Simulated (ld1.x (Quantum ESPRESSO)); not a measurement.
PBEsol PAW dataset for arsenic, scalar-relativistic all-electron reference.

Input for ld1.x (Quantum ESPRESSO) 7.5:

```
&input
   title='As', zed=33., rel=1, dft='PBESOL', iswitch=3,
   config='[Ar] 3d10 4s2 4p3',
   nld=3, rlderiv=2.60, eminld=-5.0, emaxld=5.0, deld=0.02
 /
 &inputp
   pseudotype=3, lpaw=.true., tm=.true., lloc=-1, rcloc=2.35,
   nlcc=.true., rcore=0.40,
   which_augfun='BG', rmatch_augfun=0.60,
   file_pseudopw='As.UPF', file_wfcaegen='ae.wfc', file_wfcncgen='nc.wfc', file_beta='beta', file_chi='chi', file_wfcusgen='us.wfc'
 /
6
4S  1  0   2.00   0.00  1.35  1.70  0.0
4S  1  0   0.00   1.35  1.35  1.70  0.0
4P  2  1   3.00   0.00  1.80  2.40  0.0
4P  2  1   0.00   0.20  1.80  2.40  0.0
3D  3  2  10.00   0.00  0.60  0.65  0.0
3D  3  2   0.00  -2.50  0.60  0.65  0.0
 &test
   configts(1)='3d10 4s2 4p3'
 /
```

Command:

```bash
ld1.x < As.in > As.out
```

Output (shortened: banner, matrices, multipoles, cross overlaps and the repeated all-electron block are left out):

```
Program LD1 v.7.5
     --------------------------- All-electron run ----------------------------

     As
     scalar relativistic calculation

     atomic number is 33.00
     dft =PBESOL   lsd =0 sic =0 latt =0  beta=0.20 tr2=1.0E-14
     Exchange-correlation= PBESOL
                           (   1   4  10   8   0   0   0)
     mesh =1209 r(mesh) =  99.83237 a.u. xmin = -7.00 dx = 0.01250
     1 Ry =  13.60569312 eV, c = 137.03599908

     n l     nl                  e(Ry)          e(Ha)          e(eV)
     1 0     1S 1( 2.00)      -860.6729      -430.3364    -11710.0509
     2 0     2S 1( 2.00)      -109.1867       -54.5933     -1485.5603
     2 1     2P 1( 6.00)       -95.7684       -47.8842     -1302.9950
     3 0     3S 1( 2.00)       -13.9578        -6.9789      -189.9058
     3 1     3P 1( 6.00)        -9.8096        -4.9048      -133.4666
     3 2     3D 1(10.00)        -2.9872        -1.4936       -40.6427
     4 0     4S 1( 2.00)        -1.0659        -0.5330       -14.5029
     4 1     4P 1( 3.00)        -0.3819        -0.1910        -5.1963

     final scf error:  1.5E-15 reached in  40 iterations

     Etot =   -4518.415180 Ry,   -2259.207590 Ha,  -61476.170341 eV

     Ekin =    4604.970496 Ry,    2302.485248 Ha,   62653.815405 eV
     Encl =  -10894.717877 Ry,   -5447.358938 Ha, -148230.188093 eV
     Eh   =    1935.294932 Ry,     967.647466 Ha,   26331.028953 eV
     Exc  =    -163.962731 Ry,     -81.981366 Ha,   -2230.826606 eV

     normalization and overlap integrals

     s(1S/1S) =  1.000000  <r> =   0.0455  <r2> =    0.0028  r(max) =   0.0299
     s(2S/2S) =  1.000000  <r> =   0.2029  <r2> =    0.0485  r(max) =   0.1701
     s(2P/2P) =  1.000000  <r> =   0.1773  <r2> =    0.0385  r(max) =   0.1358
     s(3S/3S) =  1.000000  <r> =   0.5988  <r2> =    0.4133  r(max) =   0.5239
     s(3P/3P) =  1.000000  <r> =   0.6175  <r2> =    0.4483  r(max) =   0.5239
     s(3D/3D) =  1.000000  <r> =   0.6785  <r2> =    0.5828  r(max) =   0.4740
     s(4S/4S) =  1.000000  <r> =   1.9385  <r2> =    4.3334  r(max) =   1.6136
     s(4P/4P) =  1.000000  <r> =   2.5462  <r2> =    7.6984  r(max) =   1.9709

     ------------------------ End of All-electron run ------------------------

     --------------------- Generating PAW atomic setup --------------------

      Generating local potential from pseudized AE potential:
      Matching radius rcloc =   2.3500

      Local pseudo, rcloc= 2.348 Estimated cut-off energy=     4.47 Ry

      Computing core charge for nlcc:

       r > 0.40 : true rho core
       r < 0.40 : rho core = a sin(br)/r    a=  35.17  b=   4.14

      Integrated core pseudo-charge :   9.20
      Wfc-us  4S rcutus= 1.696  Estimated cut-off energy=    15.70 Ry
      Wfc-us  4S rcutus= 1.696  Estimated cut-off energy=    20.51 Ry
      Wfc-us  4P rcutus= 2.407  Estimated cut-off energy=    13.32 Ry
      Wfc-us  4P rcutus= 2.407  Estimated cut-off energy=    14.98 Ry
      Wfc-us  3D rcutus= 0.656  Estimated cut-off energy=   263.70 Ry
      Wfc-us  3D rcutus= 0.656  Estimated cut-off energy=   265.28 Ry

     Required augmentation: BG   radius:    0.600000
     Message from routine us2paw:
     WARNING: using Bloechl style augmentation functions is not a good idea, as analytical overlap are not implemented in pwscf: use BESSEL or GAUSS instead.
     Message from routine us2paw:
     WARNING: using Bloechl style augmentation functions is not a good idea, as analytical overlap are not implemented in pwscf: use BESSEL or GAUSS instead.
     Message from routine us2paw:
     WARNING: using Bloechl style augmentation functions is not a good idea, as analytical overlap are not implemented in pwscf: use BESSEL or GAUSS instead.
     Message from routine us2paw:
     WARNING: using Bloechl style augmentation functions is not a good idea, as analytical overlap are not implemented in pwscf: use BESSEL or GAUSS instead.
     [... 1 repeated lines left out ...]
     WARNING: using Bloechl style augmentation functions is not a good idea, as analytical overlap are not implemented in pwscf: use BESSEL or GAUSS instead.
     [... 1 repeated lines left out ...]
     WARNING: using Bloechl style augmentation functions is not a good idea, as analytical overlap are not implemented in pwscf: use BESSEL or GAUSS instead.
     [... 1 repeated lines left out ...]
     WARNING: using Bloechl style augmentation functions is not a good idea, as analytical overlap are not implemented in pwscf: use BESSEL or GAUSS instead.
     [... 1 repeated lines left out ...]
     WARNING: using Bloechl style augmentation functions is not a good idea, as analytical overlap are not implemented in pwscf: use BESSEL or GAUSS instead.
     [... 1 repeated lines left out ...]
     WARNING: using Bloechl style augmentation functions is not a good idea, as analytical overlap are not implemented in pwscf: use BESSEL or GAUSS instead.
     [... 1 repeated lines left out ...]
     WARNING: using Bloechl style augmentation functions is not a good idea, as analytical overlap are not implemented in pwscf: use BESSEL or GAUSS instead.
     [... 1 repeated lines left out ...]
     WARNING: using Bloechl style augmentation functions is not a good idea, as analytical overlap are not implemented in pwscf: use BESSEL or GAUSS instead.
     [... 1 repeated lines left out ...]
     WARNING: using Bloechl style augmentation functions is not a good idea, as analytical overlap are not implemented in pwscf: use BESSEL or GAUSS instead.
     [... 1 repeated lines left out ...]
     WARNING: using Bloechl style augmentation functions is not a good idea, as analytical overlap are not implemented in pwscf: use BESSEL or GAUSS instead.
     [... 1 repeated lines left out ...]
     WARNING: using Bloechl style augmentation functions is not a good idea, as analytical overlap are not implemented in pwscf: use BESSEL or GAUSS instead.
     [... 1 repeated lines left out ...]
     WARNING: using Bloechl style augmentation functions is not a good idea, as analytical overlap are not implemented in pwscf: use BESSEL or GAUSS instead.
     [... 1 repeated lines left out ...]
     WARNING: using Bloechl style augmentation functions is not a good idea, as analytical overlap are not implemented in pwscf: use BESSEL or GAUSS instead.
     [... 1 repeated lines left out ...]
     WARNING: using Bloechl style augmentation functions is not a good idea, as analytical overlap are not implemented in pwscf: use BESSEL or GAUSS instead.
     [... 1 repeated lines left out ...]
     WARNING: using Bloechl style augmentation functions is not a good idea, as analytical overlap are not implemented in pwscf: use BESSEL or GAUSS instead.
     [... 1 repeated lines left out ...]
     WARNING: using Bloechl style augmentation functions is not a good idea, as analytical overlap are not implemented in pwscf: use BESSEL or GAUSS instead.
     [... 1 repeated lines left out ...]
     WARNING: using Bloechl style augmentation functions is not a good idea, as analytical overlap are not implemented in pwscf: use BESSEL or GAUSS instead.
     [... 1 repeated lines left out ...]
     WARNING: using Bloechl style augmentation functions is not a good idea, as analytical overlap are not implemented in pwscf: use BESSEL or GAUSS instead.
     [... 1 repeated lines left out ...]
     WARNING: using Bloechl style augmentation functions is not a good idea, as analytical overlap are not implemented in pwscf: use BESSEL or GAUSS instead.
     [... 1 repeated lines left out ...]
     WARNING: using Bloechl style augmentation functions is not a good idea, as analytical overlap are not implemented in pwscf: use BESSEL or GAUSS instead.
     [... 1 repeated lines left out ...]
     WARNING: using Bloechl style augmentation functions is not a good idea, as analytical overlap are not implemented in pwscf: use BESSEL or GAUSS instead.
     [... 1 repeated lines left out ...]
     WARNING: using Bloechl style augmentation functions is not a good idea, as analytical overlap are not implemented in pwscf: use BESSEL or GAUSS instead.
     [... 1 repeated lines left out ...]
     WARNING: using Bloechl style augmentation functions is not a good idea, as analytical overlap are not implemented in pwscf: use BESSEL or GAUSS instead.
     [... 1 repeated lines left out ...]
     WARNING: using Bloechl style augmentation functions is not a good idea, as analytical overlap are not implemented in pwscf: use BESSEL or GAUSS instead.
     Gaussians generated with zeta:    87.890625

     Estimated PAW energy = -353.259534 Ryd

     ------------------- End of pseudopotential generation -------------------

     Computing logarithmic derivative in   2.61107
     Computing logarithmic derivative in   2.61107
     Computing the partial wave expansion
     R is outside the sphere for l=    0 j= 0.00
     R is outside the sphere for l=    0 j= 0.00
     R is outside the sphere for l=    1 j= 0.00
     R is outside the sphere for l=    1 j= 0.00
     R is outside the sphere for l=    2 j= 0.00
     R is outside the sphere for l=    2 j= 0.00

     ---------------------- Testing the pseudopotential ----------------------

     As
     scalar relativistic calculation

     atomic number is 33.00   valence charge is 15.00
     dft = SLA  PW   PSX  PSC   lsd =0 sic =0 latt =0  beta=0.20 tr2=1.0E-14
     mesh =1209 r(mesh) =  99.83237 xmin = -7.00 dx = 0.01250

     n l     nl             e AE (Ry)        e PS (Ry)    De AE-PS (Ry)
     3 2     3D   1(10.00)       -2.98719       -2.98719        0.00000
     1 0     4S   1( 2.00)       -1.06594       -1.06594        0.00000
     2 1     4P   1( 3.00)       -0.38192       -0.38192        0.00000

     eps = 4.2E-15  iter =  4

     Etot =   -4518.415180 Ry,   -2259.207590 Ha,  -61476.170341 eV
     Etotps =  -353.259555 Ry,    -176.629778 Ha,   -4806.341102 eV

     Ekin =     363.493764 Ry,     181.746882 Ha,    4945.584607 eV
     Encl =    -751.240157 Ry,    -375.620079 Ha,  -10221.143044 eV
     Ehrt =     198.449566 Ry,      99.224783 Ha,    2700.043900 eV
     Ecxc =    -163.962728 Ry,     -81.981364 Ha,   -2230.826564 eV
     (Ecc =     -22.347018 Ry,     -11.173509 Ha,    -304.046674 eV)

     ---------------------- End of pseudopotential test ----------------------
```

Generation and configuration tests took about 1.8 s on one core of a shared server CPU.

Transferability test of the new file with ld1.x, input:

```
&input
   title='As', zed=33., rel=1, dft='PBESOL', iswitch=2,
   config='[Ar] 3d10 4s2 4p3'
 /
 &test
   file_pseudo='As.UPF', nconf=8,
   configts(1)='3d10 4s2 4p3',
   configts(2)='3d10 4s2 4p2',
   configts(3)='3d10 4s2 4p1',
   configts(4)='3d10 4s2 4p0',
   configts(5)='3d9 4s2 4p3',
   configts(6)='3d10 4s1 4p3',
   configts(7)='3d10 4s2 4p3.3',
   configts(8)='3d10 4s1 4p4'
 /
```

```bash
ld1.x < As.test.in > As.test.out
```

Pseudopotential blocks of its output, shortened (energy terms left out; the distinct warnings before each block abridged to one line each):

```
     ---------------------- Testing the pseudopotential ----------------------

     n l     nl             e AE (Ry)        e PS (Ry)    De AE-PS (Ry)
     3 2     3D   1(10.00)       -2.98719       -2.98719        0.00000
     1 0     4S   1( 2.00)       -1.06594       -1.06594        0.00000
     2 1     4P   1( 3.00)       -0.38192       -0.38192        0.00000

     eps = 6.8E-15  iter =  4

     Etot =   -4518.415180 Ry,   -2259.207590 Ha,  -61476.170341 eV
     Etotps =  -353.259555 Ry,    -176.629778 Ha,   -4806.341100 eV

     ---------------------- End of pseudopotential test ----------------------

          Warning: n=3, l=2 expected 0 nodes, found 1
     ---------------------- Testing the pseudopotential ----------------------

     n l     nl             e AE (Ry)        e PS (Ry)    De AE-PS (Ry)
     3 2     3D   1(10.00)       -3.70484       -3.70491        0.00007
     1 0     4S   1( 2.00)       -1.71853       -1.71849       -0.00005
     2 1     4P   1( 2.00)       -0.98166       -0.98154       -0.00012

     eps = 1.0E-14  iter = 12

     Etot =   -4517.742078 Ry,   -2258.871039 Ha,  -61467.012316 eV
     Etotps =  -352.586402 Ry,    -176.293201 Ha,   -4797.182390 eV
     dEtot_ae =       0.673102 Ry
     dEtot_ps =       0.673153 Ry,   Delta E=      -0.000050 Ry

     ---------------------- End of pseudopotential test ----------------------

          ---------------------- Testing the pseudopotential ----------------------

     n l     nl             e AE (Ry)        e PS (Ry)    De AE-PS (Ry)
     3 2     3D   1(10.00)       -4.55372       -4.55415        0.00042
     1 0     4S   1( 2.00)       -2.46148       -2.46130       -0.00018
     2 1     4P   1( 1.00)       -1.66813       -1.66769       -0.00044

     eps = 8.1E-15  iter = 15

     Etot =   -4516.423421 Ry,   -2258.211711 Ha,  -61449.071082 eV
     Etotps =  -351.267820 Ry,    -175.633910 Ha,   -4779.242167 eV
     dEtot_ae =       1.991759 Ry
     dEtot_ps =       1.991735 Ry,   Delta E=       0.000024 Ry

     ---------------------- End of pseudopotential test ----------------------

          ---------------------- Testing the pseudopotential ----------------------

     n l     nl             e AE (Ry)        e PS (Ry)    De AE-PS (Ry)
     3 2     3D   1(10.00)       -5.50826       -5.50973        0.00147
     1 0     4S   1( 2.00)       -3.26783       -3.26747       -0.00036
     2 1     4P   1( 0.00)       -2.41608       -2.41498       -0.00110

     eps = 8.4E-15  iter = 16

     Etot =   -4514.385827 Ry,   -2257.192914 Ha,  -61421.348207 eV
     Etotps =  -349.230679 Ry,    -174.615340 Ha,   -4751.525452 eV
     dEtot_ae =       4.029353 Ry
     dEtot_ps =       4.028876 Ry,   Delta E=       0.000477 Ry

     ---------------------- End of pseudopotential test ----------------------

          ---------------------- Testing the pseudopotential ----------------------

     n l     nl             e AE (Ry)        e PS (Ry)    De AE-PS (Ry)
     3 2     3D   1( 9.00)       -4.53042       -4.57586        0.04545  !
     1 0     4S   1( 2.00)       -1.92349       -1.92639        0.00290
     2 1     4P   1( 3.00)       -1.11922       -1.12185        0.00263

     eps = 9.9E-16  iter = 21

     Etot =   -4514.679288 Ry,   -2257.339644 Ha,  -61425.340938 eV
     Etotps =  -349.498662 Ry,    -174.749331 Ha,   -4755.171540 eV
     dEtot_ae =       3.735892 Ry
     dEtot_ps =       3.760893 Ry,   Delta E=      -0.025001 Ry

     ---------------------- End of pseudopotential test ----------------------

          ---------------------- Testing the pseudopotential ----------------------

     n l     nl             e AE (Ry)        e PS (Ry)    De AE-PS (Ry)
     3 2     3D   1(10.00)       -3.82674       -3.82841        0.00167
     1 0     4S   1( 1.00)       -1.78483       -1.78484        0.00001
     2 1     4P   1( 3.00)       -1.03486       -1.03486       -0.00001

     eps = 9.8E-15  iter = 12

     Etot =   -4516.998642 Ry,   -2258.499321 Ha,  -61456.897361 eV
     Etotps =  -351.842873 Ry,    -175.921436 Ha,   -4787.066155 eV
     dEtot_ae =       1.416538 Ry
     dEtot_ps =       1.416682 Ry,   Delta E=      -0.000144 Ry

     ---------------------- End of pseudopotential test ----------------------

          ---------------------- Testing the pseudopotential ----------------------

     n l     nl             e AE (Ry)        e PS (Ry)    De AE-PS (Ry)
     3 2     3D   1(10.00)       -2.80434       -2.80435        0.00001
     1 0     4S   1( 2.00)       -0.89443       -0.89443        0.00000
     2 1     4P   1( 3.30)       -0.22477       -0.22478        0.00001

     eps = 4.4E-15  iter = 11

     Etot =   -4518.505858 Ry,   -2259.252929 Ha,  -61477.404082 eV
     Etotps =  -353.350248 Ry,    -176.675124 Ha,   -4807.575033 eV
     dEtot_ae =      -0.090678 Ry
     dEtot_ps =      -0.090692 Ry,   Delta E=       0.000014 Ry

     ---------------------- End of pseudopotential test ----------------------

          ---------------------- Testing the pseudopotential ----------------------

     n l     nl             e AE (Ry)        e PS (Ry)    De AE-PS (Ry)
     3 2     3D   1(10.00)       -3.10854       -3.10999        0.00145
     1 0     4S   1( 1.00)       -1.13045       -1.13044       -0.00001
     2 1     4P   1( 4.00)       -0.42923       -0.42926        0.00003

     eps = 7.8E-15  iter = 13

     Etot =   -4517.722472 Ry,   -2258.861236 Ha,  -61466.745572 eV
     Etotps =  -352.566815 Ry,    -176.283408 Ha,   -4796.915896 eV
     dEtot_ae =       0.692708 Ry
     dEtot_ps =       0.692740 Ry,   Delta E=      -0.000032 Ry

     ---------------------- End of pseudopotential test ----------------------
```
